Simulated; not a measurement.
A set of 12 reactions (carbene extrusion), with CCSD(T)/CBS values in kJ/mol:

```
                                                           reaction     ΔE
                 `CC1OC[SiH2]1` → `C1OC[SiH2]1` + `[CH2]` (triplet)  449.2
`C[N]([GeH3])[SiH](O)F` → `[CH2]` (triplet) + `O[SiH](F)[NH][GeH3]`  396.1
  `[CH3][SnH]([F])[CH2]Cl` → `[F][SnH2][CH2]Cl` + `[CH2]` (triplet)  477.9
                                          `CSSCF` → `[CH]F` + `CSS`  373.7
               `CB([SiH3])CCl` → `CB([SiH3])Cl` + `[CH2]` (triplet)  320.2
                           `C[SiH2]C(Cl)Cl` → `Cl[C]Cl` + `C[SiH3]`  336.3
                         `C#CCOC=C` → `C#COC=C` + `[CH2]` (triplet)  468.0
                     `CCCC(CC)CC` → `CCCC(C)CC` + `[CH2]` (triplet)  432.0
       `N[CH2][GaH][SiH3]` → `[CH2]` (triplet) + `[NH2][GaH][SiH3]`  314.3
                             `ClBCCl` → `ClBCl` + `[CH2]` (triplet)  324.4
                              `C/C(Cl)=C/CF` → `C=C(C)Cl` + `[CH]F`  374.3
                                               `FCI` → `[CH]F` + HI  352.0
```

Calculated with an electronic-structure code (gas phase, PBE0-D4/def2-TZVP geometries, no zero-point term in ΔE). CBS: MP2 limit from def2 TZ/QZ plus the TZ coupled-cluster correction, frozen cores. This one scheme is used for every species. DFT in def2-TZVPP. Triplets are unrestricted, without spin–orbit coupling. def2 core potentials past Kr. For Ga, Ge, I, Sn outer-core shells are correlated without core-valence functions, which leaves a few kJ/mol of doubt a bond. Scalar relativity is left out up to krypton. Each species was taken in one conformer, which may not be the lowest. Close contacts that the SMILES don't draw, and that count in the energies: Cl···B 2.32 Å in `CB([SiH3])CCl`.

(1) Give the mean, mean absolute and largest difference (level minus CCSD(T)/CBS, kJ/mol) for: PBE0-D4, ωB97X-V, B2PLYP, PBE, PBE0, HF/def2-TZVPP, SCS-MP2/def2-TZVPP, CCSD/def2-TZVPP, HF/def2-QZVPP, MP2/def2-QZVPP, SCS-MP2/def2-QZVPP, HF/CBS(def2), MP2/CBS(def2), CCSD/CBS(def2). (An estimate is asked.)

The largest T1 diagnostic in the set is 0.020, for `Cl[C]Cl` (customary mark 0.02).

CCSD(T)/CBS is a level of theory with its own doubt, and the functionals carry their triple-zeta basis error, so these figures describe this set and don't rank the functionals.

Results:

(1) The program gave:
| level | mean | mean absolute | largest |
| --- | --- | --- | --- |
| PBE0-D4 | 4.8 | 10.2 | 25.9 |
| ωB97X-V | 7.8 | 7.8 | 14.2 |
| B2PLYP | -9.6 | 9.6 | -14.7 |
| PBE | 0.3 | 8.1 | -23.9 |
| PBE0 | -1.9 | 11.4 | 19.7 |
| HF/def2-TZVPP | -117.2 | 117.2 | -162.3 |
| SCS-MP2/def2-TZVPP | 2.1 | 2.3 | 8.0 |
| CCSD/def2-TZVPP | -19.2 | 19.2 | -27.4 |
| HF/def2-QZVPP | -117.4 | 117.4 | -162.1 |
| MP2/def2-QZVPP | 13.8 | 13.8 | 28.0 |
| SCS-MP2/def2-QZVPP | 8.7 | 8.7 | 11.9 |
| HF/CBS(def2) | -117.4 | 117.4 | -162.1 |
| MP2/CBS(def2) | 18.3 | 18.3 | 31.5 |
| CCSD/CBS(def2) | -8.8 | 9.3 | -14.0 |

Wall-clock times of runs on species here (2 to 26 atoms): PBE0-D4/def2-TZVPP single point (27 runs), 0.35 to 12 s each on 2 to 6 threads, plus one NVIDIA H100 GPU for 3 of the runs; wB97X-V/def2-TZVPP single point (27 runs), 0.9 to 17 s each on 2 to 6 threads, plus one NVIDIA H100 GPU for 3 of the runs; PBE0-D4/def2-TZVP relaxation (27 runs), 2 s to 4.2 min each on 2 to 6 threads, plus one NVIDIA H100 GPU for 5 of the runs; PBE0-D4/def2-TZVP vibrational analysis (17 runs), 1.9 s to 7.9 min each on 2 to 4 threads, plus one NVIDIA H100 GPU for one of the runs. They ran on various AMD EPYC, Arm Neoverse and Intel Xeon processors (where recorded). Some hosts and some GPUs were shared, so the times are rough. The program was a development build.
